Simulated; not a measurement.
Harmonic frequencies (cm⁻¹) at PBE0-D4/def2-TZVP from the program: 90, 152, 275, 360, 373, 493, 632, 652, 710, 758, 797, 882, 1038, 1151, 1196, 1335, 1474, 2649, 3070, 3131, 3893.

Each molecule was computed in one conformer, which needn't be the lowest.

Task: Which molecule is it?
A. `[NH2][Al]([OH])[CH]=O`
B. `SB[O][AlH][Cl]`
C. `[OH][Ga]1[BH]O[CH2]1`
D. `[NH2][Ga]([F])[C]1(F)BN1`

Result: C.

Wall times of runs on species here: PBE0-D4/def2-TZVP vibrational analysis (4 runs), 1.8 to 3.2 min each. They ran on 2 to 4 threads of various AMD EPYC, Arm Neoverse and Intel Xeon processors, plus one NVIDIA H100 GPU for one of the runs. Shared hosts and GPUs; development build.
